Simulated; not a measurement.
Born–Oppenheimer molecular dynamics of BrGeH₃S (6 atoms, charge 0, multiplicity 1). It starts at the highest image of a converged band, a first-order saddle point between two minima.

Theory: RKS PBE-D4/def2-SVP.

```yaml
ensemble: NVE (velocity Verlet)
time_step: 0.5 fs
steps_asked: 200
starting_velocities_drawn_for: 300 K
seed: 7756
```

Frames 0.5 fs apart, positions in Å.

Velocities at 90.0 fs (Å/ps):

```
Ge -0.77 0.77 1.39
Br -1.08 -1.40 -1.49
S 4.92 1.42 1.40
H -0.67 -5.76 -27.20
H 3.19 7.29 -6.98
H -17.76 8.61 7.54
```

```xyz
6
Properties=species:S:1:pos:R:3 time_fs=90.0 energy_less_start_eV=0.005 T=291
Ge -0.043 0.557 0.629
Br -0.759 -1.429 -1.613
S 1.985 0.331 0.523
H 0.622 -1.138 -1.244
H -0.871 1.629 -0.136
H -0.901 -0.243 1.658
6
Properties=species:S:1:pos:R:3 time_fs=90.5 energy_less_start_eV=0.003 T=295
Ge -0.044 0.557 0.630
Br -0.759 -1.430 -1.613
S 1.988 0.332 0.524
H 0.622 -1.141 -1.257
H -0.869 1.633 -0.139
H -0.910 -0.239 1.662
6
Properties=species:S:1:pos:R:3 time_fs=91.0 energy_less_start_eV=0.001 T=298
Ge -0.044 0.558 0.631
Br -0.760 -1.430 -1.614
S 1.990 0.333 0.525
H 0.622 -1.144 -1.271
H -0.867 1.637 -0.142
H -0.919 -0.234 1.665
6
Properties=species:S:1:pos:R:3 time_fs=91.5 energy_less_start_eV=0.000 T=299
Ge -0.045 0.558 0.631
Br -0.760 -1.431 -1.615
S 1.993 0.333 0.525
H 0.622 -1.147 -1.285
H -0.866 1.640 -0.146
H -0.928 -0.229 1.668
6
Properties=species:S:1:pos:R:3 time_fs=92.0 energy_less_start_eV=0.000 T=300
Ge -0.045 0.559 0.632
Br -0.761 -1.432 -1.615
S 1.995 0.334 0.526
H 0.622 -1.150 -1.299
H -0.864 1.643 -0.149
H -0.936 -0.223 1.671
6
Properties=species:S:1:pos:R:3 time_fs=92.5 energy_less_start_eV=0.000 T=300
Ge -0.046 0.559 0.633
Br -0.761 -1.432 -1.616
S 1.998 0.335 0.527
H 0.623 -1.153 -1.313
H -0.862 1.647 -0.151
H -0.945 -0.218 1.673
6
Properties=species:S:1:pos:R:3 time_fs=93.0 energy_less_start_eV=0.000 T=300
Ge -0.046 0.559 0.634
Br -0.762 -1.433 -1.617
S 2.001 0.335 0.527
H 0.625 -1.157 -1.326
H -0.859 1.649 -0.154
H -0.953 -0.211 1.675
6
Properties=species:S:1:pos:R:3 time_fs=93.5 energy_less_start_eV=0.000 T=300
Ge -0.047 0.560 0.634
Br -0.763 -1.434 -1.618
S 2.003 0.336 0.528
H 0.627 -1.160 -1.340
H -0.857 1.652 -0.156
H -0.961 -0.204 1.676
6
Properties=species:S:1:pos:R:3 time_fs=94.0 energy_less_start_eV=0.000 T=300
Ge -0.047 0.560 0.635
Br -0.763 -1.435 -1.619
S 2.006 0.337 0.529
H 0.630 -1.163 -1.354
H -0.854 1.654 -0.157
H -0.968 -0.197 1.676
6
Properties=species:S:1:pos:R:3 time_fs=94.5 energy_less_start_eV=0.000 T=301
Ge -0.048 0.561 0.636
Br -0.764 -1.435 -1.619
S 2.008 0.338 0.529
H 0.633 -1.166 -1.368
H -0.851 1.655 -0.159
H -0.974 -0.190 1.676
6
Properties=species:S:1:pos:R:3 time_fs=95.0 energy_less_start_eV=-0.001 T=302
Ge -0.048 0.561 0.637
Br -0.764 -1.436 -1.620
S 2.011 0.338 0.530
H 0.636 -1.169 -1.381
H -0.847 1.657 -0.160
H -0.981 -0.181 1.675
6
Properties=species:S:1:pos:R:3 time_fs=95.5 energy_less_start_eV=-0.001 T=302
Ge -0.049 0.561 0.637
Br -0.765 -1.437 -1.621
S 2.013 0.339 0.531
H 0.640 -1.172 -1.395
H -0.843 1.657 -0.161
H -0.986 -0.173 1.674
```

Of the whole run (100 fs, mean temperature of the second half 219 K): The conserved energy stayed within 0.02 meV per atom of its start (net change 0.01 meV per atom), so the integration is sound. A run of 0.1 ps of so small a system gives no equilibrium averages. The orbitals stay closed-shell, which can raise the energy where a bond breaks towards radicals; this wasn't checked here.

The run took 100 s on 2 threads of AMD EPYC 9R45 96-Core Processor (Zen 5), on a shared host, peak memory 0.18 GiB.
